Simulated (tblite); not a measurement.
Compound: C4H11ClSi2.
Geometry (GFN2-xTB, Å), atoms numbered from 1 in this order:
```
atom  x, y, z in Å
C1     2.3141    1.1265   -0.0273
Si2    1.4018   -0.5234    0.1815
C3    -0.0762   -0.4356    1.4111
Si4   -1.3448   -0.6093   -0.0103
C5    -2.2443    1.0375   -0.3733
Cl6   -3.3705    1.3829    0.9658
C7     0.1234   -0.8774   -1.2136
H8     2.8921    1.3674    0.8592
H9     1.6189    1.9428   -0.2001
H10    3.0006    1.0914   -0.8673
H11    2.3503   -1.6144    0.4411
H12   -0.1518    0.4724    2.0022
H13   -0.1017   -1.2639    2.1124
H14   -2.3522   -1.6675    0.0939
H15   -1.5661    1.8845   -0.4351
H16   -2.8428    1.0066   -1.2798
H17    0.1771   -1.8913   -1.5968
H18    0.1633   -0.2172   -2.0753
```

Method: GFN2-xTB as coded in tblite; computed harmonic values from a numerical Hessian at the method's own geometry, unscaled. This tight-binding method is rough: wavenumbers can miss measured ones by several per cent, in bad cases by 10 to 20. Modes of hydrogen on silicon can be 10 to 20 % off. One conformer, not necessarily the lowest.

Harmonic wavenumbers (cm⁻¹): 28.1, 51.0, 95.6, 119.7, 152.1, 164.8, 198.8, 220.3, 356.5, 528.8, 544.8, 583.1, 607.5, 610.5, 638.0, 659.4, 668.8, 708.5, 713.4, 738.1, 750.1, 767.7, 808.1, 827.6, 837.4, 910.0, 956.4, 1078.2, 1086.2, 1093.7, 1187.9, 1368.4, 1434.0, 1458.4, 1463.8, 1482.4, 1486.9, 2205.7, 2248.9, 3000.1, 3002.6, 3015.6, 3019.4, 3028.9, 3031.0, 3038.5, 3046.0, 3047.5.

A = 2782, B = 718.4, C = 676.6 MHz; mass 150.009 u (most abundant isotopes); point group C1, symmetry number 1.

Problem. Zero-point energy?

Solution. ½Σν̃ = 29535 cm⁻¹ = 84.44 kcal/mol.

Problem. Entropy at 298.15 K, 1 bar (ideal gas, RRHO, classical rotation)?

Solution. Translation 40.95, rotation 29.85, vibration 33.83: S = 104.6 cal/(mol K).

Problem. And Cp and H(298.15 K) − H(0)?

Solution. Cp = 41.19 cal/(mol K), of which vibrations give 33.24 (their classical limit is 48 R = 95.4); H(298.15 K) − H(0) = 7.44 kcal/mol without the zero-point energy, 5.07 from vibrations.

Problem. Blend soft modes into free rotors: weight 1/[1 + (100 cm⁻¹/ν̃)⁴] for the oscillator and the rest for a rotor with moment μB/(μ + B), μ = h/(8π²ν), B = 10⁻⁴⁴ kg m². What vibrational entropy results?

Solution. 30.30 cal/(mol K) in place of 33.83, which changes −T·S at 298.15 K by +1.05 kcal/mol.

Problem. What must be added to the electronic energy to get the Gibbs energy at 298.15 K and 1 bar?

Solution. ZPE + [H(298.15 K) − H(0)] − T·S = 84.44 + 7.44 − 31.20 = 60.68 kcal/mol.

Problem. Which modes carry the vibrational entropy at 298.15 K?

Solution. 28.1 cm⁻¹: 5.96; 51.0 cm⁻¹: 4.78; 95.6 cm⁻¹: 3.54; 119.7 cm⁻¹: 3.11; 152.1 cm⁻¹: 2.65; 164.8 cm⁻¹: 2.49 cal/(mol K); the other 42 give 11.30 together.

Hindered rotation and anharmonicity are outside this model. Other conformers, if any are populated, would add a mixing term that is left out. The structure is chiral; the term R ln 2 for an equal mix with its mirror image is left out.

Time: 0.69 s of wall time. Hardware: Arm Neoverse V2, one thread, shared host. The figure is for the frequency step alone.
